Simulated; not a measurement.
Species: U75+. Configuration: [Ne] 3s2 3p5.

Method: scalar-relativistic Kohn-Sham, exchange-only LDA, spin-polarised, spherical densities, point nucleus; open shells are filled with parallel spins first (spin-orbit coupling, left out, can overturn this in heavy ions); computed with a radial shooting solver on a logarithmic mesh with Libxc functionals.

Energy parts (eV):
part                   energy
total              -569044.85
kinetic             699143.08
electron-nucleus  -1312011.61
Hartree              49601.09
exchange             -5777.41

Orbitals (lengths in bohr, moments of r in powers of bohr):
| orbital | occ. | eigenvalue (eV) | <r^4> |
|---|---|---|---|
| 1s up | 1 | -122691.1 | 1.952e-07 |
| 1s down | 1 | -122685.8 | 1.952e-07 |
| 2s up | 1 | -28159.28 | 0.00002569 |
| 2s down | 1 | -28154.92 | 0.00002568 |
| 2p up | 3 | -24505.48 | 0.00002303 |
| 2p down | 3 | -24500.05 | 0.00002301 |
| 3s up | 1 | -11134.48 | 0.0007253 |
| 3s down | 1 | -11122.37 | 0.0007259 |
| 3p up | 3 | -10085.83 | 0.0008008 |
| 3p down | 2 | -10073.77 | 0.0008018 |

The highest occupied level is 3p down at -10073.8 eV. Spin moment in Bohr magnetons: 1. For comparison, the ionisation energy in NIST's Atomic Spectra Database is 9870 eV (theoretical). In exact Kohn-Sham theory the highest level is minus the ionisation energy; the functional's error, spin-orbit coupling or QED terms that a run lacks, the filling of open shells and the uncertainty of a tabulated value can all part the two. The density falls to 0.001 e/bohr^3 at r = 0.46 bohr. Summed over all electrons, <r^2> = 0.1878 bohr^2, which gives a Langevin (diamagnetic) susceptibility term of -0.149 x 10^-6 cm^3/mol.

Time and hardware: the run behind this took 0.19 s on one thread (processor not recorded).
